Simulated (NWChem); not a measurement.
System meant: C2H5AgO; SMILES of its parts C=C.[OH][Ag]

NWChem input:

```
start job
memory heap 200 mb stack 700 mb global 900 mb
geometry units angstroms noautoz
  Ag     0.069912     0.230841     0.000000
  O      0.200497     2.198398     0.000000
  H     -0.679952     2.590710     0.000000
  C      0.051972    -1.879456     0.684508
  C      0.051972    -1.879456    -0.684508
  H     -0.879165    -1.974996     1.251481
  H      0.981163    -1.982805     1.253645
  H      0.981163    -1.982805    -1.253645
  H     -0.879165    -1.974996    -1.251481
end
basis spherical
  Ag library def2-svp
  O library def2-svp
  H library def2-svp
  C library def2-svp
end
ecp
  Ag library def2-ecp
end
dft
  xc xpbe96 cpbe96
  iterations 4
  mulliken
end
task dft energy
```

End of the output:

```
    Atom       Charge   Shell Charges
 -----------   ------   -------------------------------------------------------
    1 Ag  19    19.06   0.00  0.96  0.99  0.50  0.22  5.62  0.66  0.26  8.36  1.49  0.00
    2 O    8     8.20   1.97  0.91  0.64  2.63  2.03  0.01
    3 H    1     0.93   0.57  0.18  0.19
    4 C    6     6.03   1.97  0.60  0.30  1.88  1.21  0.07
    5 C    6     6.03   1.97  0.60  0.30  1.88  1.21  0.07
    6 H    1     0.94   0.62  0.24  0.07
    7 H    1     0.93   0.62  0.24  0.07
    8 H    1     0.93   0.62  0.24  0.07
    9 H    1     0.94   0.62  0.24  0.07

 center of mass
 --------------
 x =   0.00823426 y =  -0.10203097 z =   0.00000000

 moments of inertia (a.u.)
 ------------------
         740.590747886744           0.000000000000           0.000000000000
           0.000000000000          77.973832642277          -0.000000000000
           0.000000000000          -0.000000000000         693.077403068117

     Multipole analysis of the density
     ---------------------------------

     L   x y z        total         alpha         beta         nuclear
     -   - - -        -----         -----         ----         -------
     0   0 0 0      0.000000    -22.000000    -22.000000     44.000000

     1   1 0 0     -0.451942     -0.339650     -0.339650      0.227358
     1   0 1 0      1.228154     -5.286833     -5.286833     11.801820
     1   0 0 1     -0.000000     -0.000000     -0.000000     -0.000000

     2   2 0 0    -27.053660    -20.967381    -20.967381     14.881103
     2   1 1 0      3.052742     -0.286345     -0.286345      3.625432
     2   1 0 1      0.000000      0.000000      0.000000      0.000000
     2   0 2 0    -30.679112   -201.985354   -201.985354    373.291596
     2   0 1 1      0.000000      0.000000      0.000000      0.000000
     2   0 0 2    -28.374744    -35.432125    -35.432125     42.489507

 ------------------------------------------------------------------------
 dft energy failed                                                                                  0
 ------------------------------------------------------------------------
 ------------------------------------------------------------------------
  current input line :
    28: task dft energy
 ------------------------------------------------------------------------
 ------------------------------------------------------------------------
 This type of error is most commonly associated with calculations not reaching convergence criteria
 ------------------------------------------------------------------------
 For more information see the NWChem manual at https://nwchemgit.github.io

0:dft energy failed:Received an Error in Communication
```

### Question
Can this run be used? If not, why, and what is the fix?

### Answer
The run did not converge; its last values are not results. Cause: the SCF was allowed too few iterations. This input runs:
```
start job
memory heap 200 mb stack 700 mb global 900 mb
geometry units angstroms noautoz
  Ag     0.069912     0.230841     0.000000
  O      0.200497     2.198398     0.000000
  H     -0.679952     2.590710     0.000000
  C      0.051972    -1.879456     0.684508
  C      0.051972    -1.879456    -0.684508
  H     -0.879165    -1.974996     1.251481
  H      0.981163    -1.982805     1.253645
  H      0.981163    -1.982805    -1.253645
  H     -0.879165    -1.974996    -1.251481
end
basis spherical
  Ag library def2-svp
  O library def2-svp
  H library def2-svp
  C library def2-svp
end
ecp
  Ag library def2-ecp
end
dft
  xc xpbe96 cpbe96
  iterations 150
  mulliken
end
task dft energy
```
It converges to -301.08531 Ha (PBE/def2-SVP with def2 effective core potentials on Ag).
